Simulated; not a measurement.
Q: Neutral einsteinium, 99 electrons, occupied as [Xe] 4f14 5d10 5f11 6s1 6p6 7s2 7p1 (not the ground configuration). Method: scalar-relativistic Kohn-Sham, B86b exchange with PBE correlation, spin-polarised, spherical densities, point nucleus; open shells are filled with parallel spins first (spin-orbit coupling, left out, can overturn this in heavy ions); computed with a radial shooting solver on a logarithmic mesh with Libxc functionals. Some entries of the table are withheld. Estimate them.

orbital  occ.  eigenvalue (hartree)  <r> (bohr)
1s up       1             -5122.624     0.01216
1s down     1             -5122.621     0.01216
2s up       1             -985.9225     0.05104
2s down     1             -985.9201     0.05104
2p up       3             -794.1155     0.04873
2p down     3             -794.1131     0.04873
3s up       1             -254.7853      0.1320
3s down     1             -254.7682      0.1320
3p up       3             -202.5055      0.1382
3p down     3             -202.4874      0.1382
3d up       5             -162.6265      0.1262
3d down     5             -162.6119      0.1262
4s up       1             -67.77455      0.2837
4s down     1             -67.76202      0.2837
4p up       3             -50.77542      0.3093
4p down     3             -50.76439      0.3093
4d up       5             -35.58570      0.3197
4d down     5             -35.57334      0.3197
4f up       7             -20.12798      0.3101
4f down     7             -20.11012      0.3100
5s up       1             -15.70333      0.5776
5s down     1             -15.65248      0.5770
5p up       3             -10.28984      0.6556
5p down     3             -10.22527      0.6545
5d up       5              -5.12850      0.7584
5d down     5              -5.04965      0.7567
6s up       1              -2.41942       1.262
6s down     0              -2.32843       1.270
6p up       3              -1.14116       1.586
6p down     3              -1.07502       1.608
5f up       7              -0.44941         (1)
5f down     4              -0.36324         (2)
7s up       1              -0.23636       3.499
7s down     1              -0.21466       3.500
7p up       1              -0.07949       5.186
7p down     0              -0.05634       5.264

A: 
(1) 5f up <r> (bohr): 1.108
(2) 5f down <r> (bohr): 1.124

The run behind this took 0.38 s (wall time) on one thread of Arm Neoverse V2. The host was shared with other jobs, which can slow a run.
